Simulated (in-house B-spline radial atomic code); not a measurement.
Settings and results of a run for the polonium ion Po⁶⁺ (an excited or competing configuration). Level of theory: Dirac-Hartree-Fock, average of configuration, Fermi nucleus of rms radius 5.5628 fm; calculated with a B-spline radial code for spherical atoms.

Command:
```bash
python run_scf.py task.json out
```
Settings (nuclear radius in fm, mass in u):
```
Z                84
configuration    [Xe] 4f14 5d9 8s1
hamiltonian      dirac
method           hf
spin_polarised   False
nucleus          fermi
rms_radius       5.5628
atomic_mass      208.98243
speed_of_light   137.035999084
```

Output (hartree, bohr):
```
 radial grid: 75 intervals, B-splines of order 8, outer radius 45.3731 bohr

 iter        energy (Eh)    residual
    1      -22212.413525    1.16e+00
    2      -22219.369725    2.29e-01
    3      -22220.097636    8.01e-02
    4      -22220.147520    3.13e-02
    5      -22220.155385    5.09e-03
    6      -22220.155749    1.59e-03
    7      -22220.155781    8.01e-05
    8      -22220.155782    2.25e-05
    9      -22220.155782    1.57e-06
   10      -22220.155782    7.41e-08

 total energy                    -22220.15578
 kinetic                           26062.6830
 electron-nucleus                 -56165.2188
 electron-electron                  7882.3800

 first-order corrections (not in the total)
   Gaunt                            30.1921
   retardation                      -3.1996
   frequency dependence             -0.6363
   self-energy                      23.1227
   Uehling                          -5.0646
   Wichmann-Kroll                    0.2408
   recoil                            0.0345

 orbital      occ     eigenvalue          <r>       <r^2>       <1/r>     <1/r^2>       <r^4>       r_max    small
 1s1/2      2.000     -3447.9415    0.0155387 0.000335615     105.129     28350.9 3.13946e-07    0.009481  1.03e-01
 2s1/2      2.000      -630.5249     0.064645  0.00501518     26.1207     4184.13 4.44828e-05     0.05545  2.39e-02
 2p1/2      2.000      -605.1059    0.0529846  0.00352618     26.0294     1318.39 2.62235e-05     0.04047  2.40e-02
 2p3/2      4.000      -514.7022    0.0621148  0.00470048     20.5117     576.202 4.34424e-05     0.04838  2.10e-02
 3s1/2      2.000      -158.1199      0.16787   0.0323948      9.5821     969.655  0.00159274      0.1559  8.11e-03
 3p1/2      2.000      -146.6850     0.158691   0.0294448     9.47887     313.665  0.00138107      0.1453  8.05e-03
 3p3/2      4.000      -126.1247      0.17521   0.0356828     8.03876     139.573   0.0020011      0.1611  7.18e-03
 3d3/2      4.000      -107.6599     0.152228   0.0272083     7.91987     78.7961  0.00131061       0.125  7.03e-03
 3d5/2      6.000      -103.3564     0.157223   0.0288956     7.60411     71.2958  0.00146196      0.1294  6.80e-03
 4s1/2      2.000       -40.6539     0.369717    0.154327     4.06168     251.308   0.0342445        0.35  2.80e-03
 4p1/2      2.000       -35.6261      0.37055    0.156253      3.9507     80.3049   0.0359658      0.3476  2.70e-03
 4p3/2      4.000       -30.4574     0.403674    0.185155     3.47438     36.4539   0.0503945      0.3786  2.39e-03
 4d3/2      4.000       -22.2863     0.406914    0.191124     3.27513     19.4624   0.0572814      0.3695  2.18e-03
 4d5/2      6.000       -21.3118     0.417684    0.201142     3.16532     17.6087   0.0633277      0.3791  2.10e-03
 5s1/2      2.000       -10.2768     0.814894    0.742046     1.69177     54.1883    0.781701      0.7575  7.56e-04
 5p1/2      2.000        -8.4152     0.860256     0.83058     1.58319     16.3546    0.997915      0.7895  6.80e-04
 5p3/2      4.000        -7.3689     0.936223    0.982519     1.41924     7.55097     1.39161      0.8588  5.89e-04
 4f5/2      6.000       -10.6235     0.423946    0.213245     2.84143     9.90857   0.0856472      0.3334  1.74e-03
 4f7/2      8.000       -10.3970     0.429738     0.21899     2.79983     9.59621   0.0902278      0.3379  1.70e-03
 5d3/2      3.600        -4.6127      1.08926     1.34521     1.19815     3.40072     2.74486      0.9637  4.39e-04
 5d5/2      5.400        -4.4688      1.11997     1.42111     1.15922     3.06573     3.05692      0.9907  4.16e-04
 8s1/2      1.000        -1.0159      5.22554     30.3013    0.256182     1.88806     1202.12       5.487  4.23e-05
```

Time taken, with all properties: 1.4 s on 1 thread of Arm Neoverse V2, on a shared host.

For the Dirac Hamiltonian the kinetic term is c α·p + (β - 1)c².
